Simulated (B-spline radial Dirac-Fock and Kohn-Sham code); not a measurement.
**Photoemission from No at 11200 eV, detector at θ = 30°, φ = 0°**

System: the free nobelium atom, [Rn] 5f14 7s2. Model: Dirac-Hartree-Slater photoionisation with a Latter tail; cross sections with all multipoles, angular parameters from the dipole term and its interference with E2. Program: an atomic code on a B-spline grid. Thresholds are orbital energies of the model. For linearly polarised light dσ/dΩ = σ/(4π) [1 + β P₂(cos θ) + (δ + γ cos²θ) sin θ cos φ], with θ from the polarisation vector and φ the angle between the beam and the projection of the electron momentum on the plane normal to the polarisation. The dipole factor is 1 + βP₂ and the non-dipole term is the rest of the bracket. Open shells are filled statistically over j.

```csv
subshell,threshold (eV),σ (kb),β,γ,δ,dipole factor,non-dipole term,dσ/dΩ (kb/sr)
3s,7650.2,4.61,1.62,1.02,-0.008,2.012,+0.379,0.878
3p1/2,7241.5,7.14,1.50,0.15,-0.003,1.935,+0.053,1.13
3p3/2,5689.0,15.0,1.58,-0.08,0.030,1.987,-0.016,2.35
3d3/2,5036.8,13.1,1.31,0.58,0.151,1.818,+0.294,2.21
3d5/2,4742.1,16.3,1.26,0.82,0.140,1.786,+0.376,2.80
4s,2070.2,1.55,1.69,0.18,-0.013,2.054,+0.060,0.261
4p1/2,1875.6,2.12,1.68,0.07,-0.015,2.047,+0.017,0.349
4p3/2,1448.2,4.03,1.74,0.13,0.033,2.085,+0.065,0.689
4d3/2,1138.6,2.93,1.43,0.99,0.123,1.897,+0.434,0.544
4d5/2,1063.1,3.64,1.27,1.13,0.128,1.795,+0.487,0.661
4f5/2,653.8,0.663,0.89,1.66,0.366,1.558,+0.804,0.125
4f7/2,632.4,0.782,0.84,1.67,0.380,1.526,+0.816,0.146
5s,482.1,0.461,1.70,0.06,-0.013,2.062,+0.016,0.0763
5p1/2,399.7,0.584,1.70,0.11,-0.016,2.061,+0.034,0.0974
5p3/2,286.4,1.05,1.76,0.20,0.032,2.103,+0.089,0.183
5d3/2,164.8,0.643,1.45,1.07,0.116,1.907,+0.460,0.121
5d5/2,148.1,0.786,1.27,1.18,0.125,1.793,+0.506,0.144
5f5/2,12.96,0.0907,0.88,1.66,0.358,1.551,+0.802,0.0170
5f7/2,10.40,0.103,0.83,1.67,0.374,1.518,+0.814,0.0192
6s,68.39,0.0938,1.70,0.04,-0.013,2.064,+0.007,0.0155
6p1/2,43.26,0.0990,1.70,0.12,-0.016,2.064,+0.038,0.0166
6p3/2,25.73,0.147,1.77,0.21,0.032,2.106,+0.095,0.0257
7s,5.77,0.00673,1.70,0.03,-0.013,2.065,+0.005,0.00111
```

Values without a named source are computed, but for edge energies of neutral atoms, which are taken from tables.
